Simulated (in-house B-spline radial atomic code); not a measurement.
A run on neutral tennessine (an excited or competing configuration) that did not converge. Method: Dirac-Hartree-Fock, average of configuration, Fermi nucleus of rms radius 6.1289 fm; computed with a B-spline radial code for spherical atoms.

Command:
```bash
python run_scf.py task.json out
```
Settings (nuclear radius in fm, mass in u):
```
Z                117
configuration    [Xe] 4f14 5d10 5f14 6s2 6p5 6d10 7s2 7p4 8f1 9f1
hamiltonian      dirac
method           hf
spin_polarised   False
nucleus          fermi
rms_radius       6.1289
atomic_mass      294.21084
speed_of_light   137.035999084
```

First and last ten iterations of the last attempt (damped for 15 steps, keeping 80 % of the old Fock matrix, then DIIS):
```
 iter        energy (Eh)    residual
    1      -53474.494116    5.00e+00
    2      -53486.372347    4.09e-01
    3      -53486.664697    3.04e-01
    4      -53486.818908    2.27e-01
    5      -53486.901179    1.72e-01
    6      -53486.948997    1.31e-01
    7      -53486.978773    1.00e-01
    8      -53486.996340    7.64e-02
    9      -53487.004636    5.85e-02
   10      -53487.007966    4.48e-02
  111      -53487.040285    3.88e-04
  112      -53487.041357    5.44e-04
  113      -53487.041212    8.22e-04
  114      -53487.038025    9.13e-04
  115      -53487.025149    3.98e-04
  116      -53487.024820    2.11e-04
  117      -53487.023719    3.64e-04
  118      -53487.023247    7.23e-04
  119      -53487.027652    1.58e-03
  120      -53487.027786    1.18e-03
 not converged after 120 iterations
```

The smallest residual met was 9.0e-05; the threshold is about 1e-06. No energy from this run should be used. Run time, properties included: 89 s on 1 thread of Arm Neoverse N1, on a shared host.
